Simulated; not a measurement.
Values are calculated unless marked as measured or tabulated.
U2+, 90 electrons, occupied as [Rn] 5f4. Code: a radial shooting solver on a logarithmic mesh with Libxc functionals. Model: Dirac Kohn-Sham, LDA (Slater exchange, Perdew-Wang correlation), spin-unpolarised, spherical densities, point nucleus; open shells fill j = l - 1/2 first.

X-ray form factor f0, the Fourier transform of the density (f0(0) = 90):

sin(theta)/lambda (1/angstrom),f0 (electrons)
0.05,88.951
0.1,86.072
0.15,82.005
0.2,77.445
0.25,72.910
0.3,68.681
0.4,61.389
0.5,55.375
0.6,50.231
0.8,41.847
1,35.451
1.25,29.267
1.5,24.363
2,17.734

Cost: the run behind this needed 0.17 s of wall time on one thread (processor not recorded).
